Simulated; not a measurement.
Computed with an electronic-structure code on PBE0-D4/def2-TZVP structures; ΔE is electronic, products minus reactants. CCSD(T)/CBS is the MP2 limit (def2-TZVPP, def2-QZVPP) plus CCSD(T) − MP2 in def2-TZVPP, frozen cores. This one scheme is used for every species. Functionals use def2-TZVPP. B3LYP here is the variant with VWN-RPA as its local correlation; programs differ in this. One conformer a species, not always the lowest.

Reaction (cleavage of the Si–B bond): `CB(F)[SiH2]F` + `BNC` → `BN(C)[SiH2]F` + `CBF`

```
             level  ΔE (kcal/mol)  difference from CCSD(T)/CBS
            PBE-D4          -15.5                          5.4
         r2SCAN-D4          -18.8                          2.1
           PBE0-D4          -17.3                          3.6
          B3LYP-D4          -19.2                          1.7
           ωB97X-V          -19.3                          1.6
           ωB97M-V          -20.7                          0.2
            B2PLYP          -20.2                          0.7
               PBE          -14.8                          6.1
            r2SCAN          -18.6                          2.3
              PBE0          -16.7                          4.2
             B3LYP          -18.0                          2.9
     HF/def2-TZVPP          -22.3                         -1.4
    MP2/def2-TZVPP          -23.2                         -2.3
SCS-MP2/def2-TZVPP          -22.7                         -1.8
   CCSD/def2-TZVPP          -21.0                         -0.1
CCSD(T)/def2-TZVPP          -20.9                          0.0
     HF/def2-QZVPP          -22.7                         -1.8
    MP2/def2-QZVPP          -23.3                         -2.4
SCS-MP2/def2-QZVPP          -22.8                         -1.9
      HF/CBS(def2)          -22.7                         -1.8
     MP2/CBS(def2)          -23.2                         -2.3
    CCSD/CBS(def2)          -21.0                         -0.1
       CCSD(T)/CBS          -20.9                            0
```

Largest T1 diagnostic among the species: 0.013.

The D4 term adds −1.2 kcal/mol with B3LYP and −0.6 kcal/mol with PBE0; it sums over pairs of atoms, weighted by their polarisabilities, and B3LYP, whose exchange is more repulsive, gets the larger term. From PBE to PBE0 (25 % exact exchange), in def2-TZVPP and without D4, ΔE moves by −2.0 kcal/mol.

CCSD(T)/CBS has its own doubt, a few kJ/mol and more with outer-core shells, so smaller differences from it don't rank the levels.

Wall-clock times of runs on species here (7 to 12 atoms): PBE0-D4/def2-TZVPP single point (4 runs), 0.85 to 2.9 s each on 2 to 4 threads; r2SCAN-D4/def2-TZVPP single point (4 runs), 1.5 to 5 s each on 2 to 4 threads; B97M-V/def2-TZVPP single point (2 runs), 2.5 to 4.8 s each on 2 to 4 threads; CCSD(T)/def2-QZVPP single point, 14 s on one NVIDIA H100 GPU, with 2 threads; PBE0-D4/def2-TZVP relaxation (4 runs), 4.7 to 74 s each on 2 to 4 threads; CCSD(T)/def2-TZVPP single point (4 runs), 10 s to 2.9 min each on 2 to 4 threads. They ran on various AMD EPYC, Arm Neoverse and Intel Xeon processors. The hosts and some GPUs were shared, and the program was a development build.
